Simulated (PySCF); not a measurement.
Zn(NH2)(OSiH3) (H5NOSiZn), SMILES [NH2][Zn][O][SiH3]. Atoms are numbered in the order given.

```xyz
9

Zn    -0.3656     0.4426     0.5952
N     -1.3156     1.1052     1.9868
H     -1.0763     0.7385     2.9054
H     -2.3282     1.0540     1.9007
O      0.6396     0.0101    -0.7934
Si     1.0608    -1.2710    -1.7224
H     -0.1290    -1.9027    -2.3877
H      1.7340    -2.3512    -0.9243
H      2.0079    -0.8408    -2.7966
```
Charge 0, spin multiplicity 1.

Geometry optimised at PBE0-D3(BJ)/def2-SVP. The structure was generated by enumeration; whether it is a known compound was not checked. The values are those of a single conformer.

These are PBE/def2-TZVP in PySCF values and carry that method's errors.

Atomic charges (e):

```csv
atom,Löwdin,Mulliken,meta-Löwdin,IAO
Zn1,___,0.41,1.19,1.34
N2,-0.44,-0.61,-0.96,-1.12
H3,0.15,0.23,0.23,0.26
H4,0.15,0.23,0.23,0.26
O5,___,-0.38,-1.02,-1.10
Si6,0.08,0.28,0.68,0.82
H7,___,-0.06,-0.12,-0.16
H8,___,-0.06,-0.12,-0.16
H9,___,-0.04,-0.11,-0.14
```

Q: What belongs in the gaps? (An estimate is asked for; the answer gives what the named calculation found.)

A: 
- Zn1, Löwdin: 0.40
- O5, Löwdin: -0.20
- H7, Löwdin: -0.05
- H8, Löwdin: -0.05
- H9, Löwdin: -0.05
